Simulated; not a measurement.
Results of a calculation; reference values are marked as such.
Problem. The mean radii <r> (bohr) of the occupied orbitals of an atom or ion are listed with their occupations. Level of theory: Dirac Kohn-Sham, exchange-only PBE, spin-unpolarised, spherical densities, finite nucleus; Fermi nuclear charge, rms radius of each element as measured or else 0.836 A^(1/3) + 0.57 fm (a radial shooting solver on a logarithmic mesh with Libxc functionals).

| orbital | occ. | <r> |
|---|---|---|
| 1s1/2 | 2 | 0.01388 |
| 2s1/2 | 2 | 0.05749 |
| 2p1/2 | 2 | 0.04659 |
| 2p3/2 | 4 | 0.05668 |
| 3s1/2 | 2 | 0.1495 |
| 3p1/2 | 2 | 0.1404 |
| 3p3/2 | 4 | 0.1586 |
| 3d3/2 | 4 | 0.1368 |
| 3d5/2 | 6 | 0.1421 |
| 4s1/2 | 2 | 0.3240 |
| 4p1/2 | 2 | 0.3221 |
| 4p3/2 | 4 | 0.3571 |
| 4d3/2 | 4 | 0.3530 |
| 4d5/2 | 6 | 0.3633 |
| 4f5/2 | 6 | 0.3491 |
| 4f7/2 | 8 | 0.3540 |
| 5s1/2 | 2 | 0.6379 |
| 5p1/2 | 2 | 0.6535 |
| 5p3/2 | 1 | 0.7078 |

Name the element and its charge. Open shells, if any, fill j = l - 1/2 first.

Solution. Z = 91, protactinium, charge +26: Pa26+ in [Kr] 4d10 4f14 5s2 5p3. The 1s radius gives Z: for a bare nucleus <r> = (2 gamma + 1)/(2Z) with gamma = sqrt(1 - (Z/c)^2), 0.01371 bohr for Z = 91, and screening makes it slightly larger (0.01388 here). The occupations add up to 65, and the charge is Z minus that.

The calculation behind this took 0.14 s of wall time on one thread (processor not recorded).
